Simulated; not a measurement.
A set of 12 reactions (isomerisation), with CCSD(T)/CBS values in kJ/mol:

| reaction | ΔE |
| --- | --- |
| `[CH3][Al]([F])[C]#N` → `N=[C]1[AlH][CH]1F` | 565.9 |
| `O[SiH]1[NH][GeH2]1` → `[NH2][GeH]1[O][SiH2]1` | 33.9 |
| `C[SiH]1[SiH2]B1[SiH3]` → `[SiH3]C1B[SiH2][SiH2]1` | -70.3 |
| `N[C](=O)[GeH2][Cl]` → `[Cl][GeH]1[NH]C[O]1` | 24.8 |
| `[SiH3][S]`• → `[SiH2]S`• | 1.9 |
| `OCC[SiH2]Cl` → `CCO[SiH2]Cl` | -108.3 |
| `C/N=C\[SiH3]` → `CC[Si]N` | -120.2 |
| `C/C=N/C(=O)O` → `C/N=C(/O)C=O` | 95.5 |
| `C[SiH](O)[SiH3]` → `CO[SiH2][SiH3]` | 100.8 |
| `OB[SiH2][AlH2]` → `[AlH2][BH]O[SiH3]` | -50.7 |
| `COB(F)S` → `FBOCS` | 101.3 |
| `CB(F)BC=N` → `BC1(F)NB1C` | 72.3 |

Computed with an electronic-structure code on PBE0-D4/def2-TZVP structures; ΔE is electronic, products minus reactants. CCSD(T)/CBS adds triple-zeta CCSD(T) − MP2 to the extrapolated MP2 energy (def2 sets, frozen cores). This one scheme is used for every species. Double bonds are as drawn, so ΔE can hold a change between cis and trans. Functionals use def2-TZVPP. B3LYP here is the variant with VWN-RPA as its local correlation; programs differ in this. Open shells (•) are unrestricted, without spin–orbit coupling. For Ge outer-core shells are correlated without core-valence functions, which leaves a few kJ/mol of doubt a bond. Scalar relativity is left out up to krypton. One conformer a species, not always the lowest.

(1) Give the mean, mean absolute and largest difference (level minus CCSD(T)/CBS, kJ/mol) for: PBE-D4, PBE0-D4, ωB97X-V, B2PLYP, r2SCAN, B3LYP, HF/def2-TZVPP, SCS-MP2/def2-TZVPP, CCSD(T)/def2-TZVPP, HF/def2-QZVPP, MP2/def2-QZVPP, SCS-MP2/def2-QZVPP, MP2/CBS(def2), CCSD/CBS(def2). (An estimate is asked.)

The largest T1 diagnostic in the set is 0.016, for `N=[C]1[AlH][CH]1F` (customary mark 0.02).

CCSD(T)/CBS is a level of theory with its own doubt, and the functionals carry their triple-zeta basis error, so these figures describe this set and don't rank the functionals.

## Answers

(1) The program gave:
| level | mean | mean absolute | largest |
| --- | --- | --- | --- |
| PBE-D4 | -4.1 | 19.0 | -79.9 |
| PBE0-D4 | -3.2 | 12.9 | -54.9 |
| ωB97X-V | -2.1 | 6.7 | -21.2 |
| B2PLYP | 1.7 | 5.1 | 17.9 |
| r2SCAN | -1.4 | 11.5 | -41.5 |
| B3LYP | 2.0 | 9.0 | 30.8 |
| HF/def2-TZVPP | 10.7 | 23.8 | 67.6 |
| SCS-MP2/def2-TZVPP | 1.0 | 6.6 | 25.6 |
| CCSD(T)/def2-TZVPP | 1.1 | 2.0 | 5.3 |
| HF/def2-QZVPP | 10.1 | 24.1 | 67.3 |
| MP2/def2-QZVPP | -1.3 | 5.9 | 20.6 |
| SCS-MP2/def2-QZVPP | 0.4 | 6.1 | 25.1 |
| MP2/CBS(def2) | -1.6 | 6.1 | 19.1 |
| CCSD/CBS(def2) | 1.2 | 4.0 | 10.9 |

Wall times of runs on species here (5 to 14 atoms): PBE-D4/def2-TZVPP single point (24 runs), 1.1 to 11 s each on 2 to 4 threads; PBE0-D4/def2-TZVPP single point (24 runs), 1.2 to 9 s each on 2 to 4 threads; CCSD(T)/def2-QZVPP single point (2 runs), 20 to 28 s each on one NVIDIA H100 GPU, with 2 threads; MP2/def2-QZVPP single point (22 runs), 3.4 to 45 s each on 2 to 4 threads; CCSD(T)/def2-TZVPP single point (24 runs), 4 s to 18 min each on 2 to 4 threads, plus one NVIDIA H100 GPU for one of the runs; PBE0-D4/def2-TZVP vibrational analysis (16 runs), 19 s to 5.4 min each on 2 to 4 threads. They ran on various AMD EPYC, Arm Neoverse and Intel Xeon processors (where recorded). Some hosts and some GPUs were shared with other jobs. The program was a development build.
